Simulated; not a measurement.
The numbers below are computed, except where a source is named.
The mendelevium ion Md3+, configuration [Rn] 5f10.5 6d1.5 (fractional occupations, a model configuration).

Level of theory: Dirac Kohn-Sham, BLYP, spin-unpolarised, spherical densities, point nucleus; open shells are shared between the two j in proportion to 2j + 1 (a radial shooting solver on a logarithmic mesh with Libxc functionals).

Energy parts (eV):
part                       energy
total                  -975719.65
kinetic                1275924.37
electron-nucleus      -2590938.13
Hartree                 354878.91
exchange-correlation    -15584.81

Orbitals (lengths in bohr, moments of r in powers of bohr; r(max) is where P^2 peaks):
| orbital | occ. | eigenvalue (eV) | <r> | <r^2> | r(max) | <1/r> |
|---|---|---|---|---|---|---|
| 1s1/2 | 2 | -146293.3 | 0.01177 | 0.0001977 | 0.006739 | 148.2 |
| 2s1/2 | 2 | -28372.71 | 0.04852 | 0.002867 | 0.04172 | 38.28 |
| 2p1/2 | 2 | -27419.97 | 0.03875 | 0.001932 | 0.02889 | 38.06 |
| 2p3/2 | 4 | -21248.60 | 0.05031 | 0.003089 | 0.03909 | 25.41 |
| 3s1/2 | 2 | -7395.003 | 0.1271 | 0.01867 | 0.1186 | 13.71 |
| 3p1/2 | 2 | -6965.886 | 0.1188 | 0.01662 | 0.1091 | 13.57 |
| 3p3/2 | 4 | -5509.133 | 0.1394 | 0.02264 | 0.1292 | 10.21 |
| 3d3/2 | 4 | -4863.411 | 0.1196 | 0.01678 | 0.09855 | 10.11 |
| 3d5/2 | 6 | -4586.436 | 0.1255 | 0.01835 | 0.1037 | 9.509 |
| 4s1/2 | 2 | -2009.853 | 0.2741 | 0.08501 | 0.2629 | 5.870 |
| 4p1/2 | 2 | -1812.156 | 0.2711 | 0.08389 | 0.2582 | 5.743 |
| 4p3/2 | 4 | -1414.842 | 0.3104 | 0.1094 | 0.2959 | 4.593 |
| 4d3/2 | 4 | -1111.336 | 0.3037 | 0.1063 | 0.2824 | 4.421 |
| 4d5/2 | 6 | -1041.401 | 0.3149 | 0.1140 | 0.2927 | 4.209 |
| 4f5/2 | 6 | -641.4613 | 0.2970 | 0.1025 | 0.2437 | 3.974 |
| 4f7/2 | 8 | -621.9139 | 0.3023 | 0.1060 | 0.2481 | 3.894 |
| 5s1/2 | 2 | -493.8788 | 0.5553 | 0.3450 | 0.5335 | 2.670 |
| 5p1/2 | 2 | -412.0990 | 0.5716 | 0.3672 | 0.5442 | 2.552 |
| 5p3/2 | 4 | -307.8444 | 0.6530 | 0.4787 | 0.6186 | 2.111 |
| 5d3/2 | 4 | -190.0966 | 0.7102 | 0.5726 | 0.6527 | 1.896 |
| 5d5/2 | 6 | -174.6511 | 0.7374 | 0.6171 | 0.6756 | 1.810 |
| 5f5/2 | 4.5 | -44.0848 | 0.9827 | 1.153 | 0.7851 | 1.341 |
| 5f7/2 | 6 | -41.6575 | 1.009 | 1.219 | 0.8008 | 1.305 |
| 6s1/2 | 2 | -97.4826 | 1.199 | 1.604 | 1.105 | 1.133 |
| 6p1/2 | 2 | -72.1200 | 1.318 | 1.950 | 1.189 | 1.016 |
| 6p3/2 | 4 | -54.2632 | 1.559 | 2.725 | 1.390 | 0.8301 |
| 6d3/2 | 0.6 | -26.9078 | 2.133 | 5.182 | 1.791 | 0.5937 |
| 6d5/2 | 0.9 | -25.5475 | 2.234 | 5.677 | 1.880 | 0.5639 |

The highest occupied level is 6d5/2 at -25.548 eV. The density falls to 0.001 e/bohr^3 at r = 3.64 bohr.

Run time: the run behind this took 0.26 s of wall time on one thread (processor not recorded).
